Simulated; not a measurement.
Question: Species: At+. Configuration: [Hg] 6p4. Calculated with a radial shooting solver on a logarithmic mesh with Libxc functionals: scalar-relativistic Kohn-Sham, Wu-Cohen GGA, spin-polarised, spherical densities, point nucleus; open shells are filled with parallel spins first (spin-orbit coupling, left out, can overturn this in heavy ions). Some entries of the table are withheld. Estimate them.

| orbital | occ. | eigenvalue (eV) | <1/r> (bohr^-1) | r(max) (bohr) |
|---|---|---|---|---|
| 1s up | 1 | -95946.22 | 107.4 | 0.009293 |
| 1s down | 1 | -95946.18 | 107.4 | 0.009293 |
| 2s up | 1 | -17400.96 | 25.24 | 0.05430 |
| 2s down | 1 | -17400.94 | 25.24 | 0.05430 |
| 2p up | 3 | -14797.10 | 21.86 | 0.04555 |
| 2p down | 3 | -14797.08 | 21.86 | 0.04555 |
| 3s up | 1 | -4252.263 | 9.345 | 0.1532 |
| 3s down | 1 | -4252.239 | 9.345 | 0.1532 |
| 3p up | 3 | -3513.826 | 8.373 | 0.1542 |
| 3p down | 3 | -3513.799 | 8.373 | 0.1542 |
| 3d up | 5 | -2796.067 | 7.833 | 0.1257 |
| 3d down | 5 | -2796.043 | 7.833 | 0.1257 |
| 4s up | 1 | -1008.207 | 4.043 | 0.3433 |
| 4s down | 1 | -1008.166 | 4.043 | 0.3433 |
| 4p up | 3 | -766.4502 | 3.612 | 0.3636 |
| 4p down | 3 | -766.4069 | 3.612 | 0.3636 |
| 4d up | 5 | -497.6221 | 3.255 | 0.3684 |
| 4d down | 5 | -497.5742 | 3.255 | 0.3684 |
| 4f up | 7 | -203.5186 | 2.883 | 0.3274 |
| 4f down | 7 | -203.4658 | 2.883 | 0.3274 |
| 5s up | 1 | -195.5411 | 1.744 | 0.7356 |
| 5s down | 1 | -195.4248 | 1.743 | 0.7356 |
| 5p up | 3 | -125.7941 | 1.499 | 0.8193 |
| 5p down | 3 | -125.6690 | 1.500 | 0.8194 |
| 5d up | 5 | -48.6195 | (1) | 0.9651 |
| 5d down | 5 | -48.3519 | (2) | 0.9645 |
| 6s up | 1 | -28.4291 | 0.6696 | 1.708 |
| 6s down | 1 | -27.3104 | 0.6759 | 1.696 |
| 6p up | 3 | -15.0719 | 0.5142 | 2.125 |
| 6p down | 1 | -13.7601 | 0.5141 | 2.113 |
| 7s up | 0 | -5.5540 | 0.2537 | 4.469 |

Answer: 
(1) 5d up <1/r> (bohr^-1): 1.169
(2) 5d down <1/r> (bohr^-1): 1.173

Run time: the calculation behind this needed 0.35 s (wall time) on one thread (processor not recorded).
